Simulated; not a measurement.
A made-up structure of C₂H₂AlO, doublet:

C1  (0.642, 0.796, 0.437)
C2  (-0.206, -0.252, -0.149)
O3  (-0.929, -1.464, 0.157)
Al4  (-1.501, -1.546, -1.823)
H5  (0.929, 0.763, 1.621)
H6  (1.065, 1.704, -0.243)
(Å)

It is relaxed with PBE-D4/def2-SVP and then PBE0-D4/def2-TZVP. Atoms count as bonded within 1.22 times the sum of their covalent radii (H–H: 0.88 Å). The end point is not checked to be a true minimum.

(1) Does its bonding change? (Judge from chemistry; the calculation decides.)

## Answers

(1) The calculation gives: Yes. Formed: C2–Al4; broken: none.

Where it ends: The first stage lowers the energy by 1.43 eV in 7 steps. It ends as C₂H₂AlO ([CH2][C]1[O][Al]1):
```xyz
6
angstrom
C 0.5729 0.7108 0.3904
C -0.1841 -0.2257 -0.1330
O -0.8298 -1.3081 0.1403
Al -1.3399 -1.3800 -1.6280
H 0.8299 0.6824 1.4476
H 0.9509 1.5206 -0.2173
```

Labels in which every atom is bracketed show which atoms are joined, not bond orders.

For scale, one of the runs: PBE0-D4/def2-TZVP relaxation, 142 basis functions, launched by `dft run in.yaml --threads 2 --pin off --events-out ev --progress --plain --max-ram 4352MiB`. Hardware: 2 CPU threads of an Arm Neoverse N1, shared host. Wall time about 57 s.
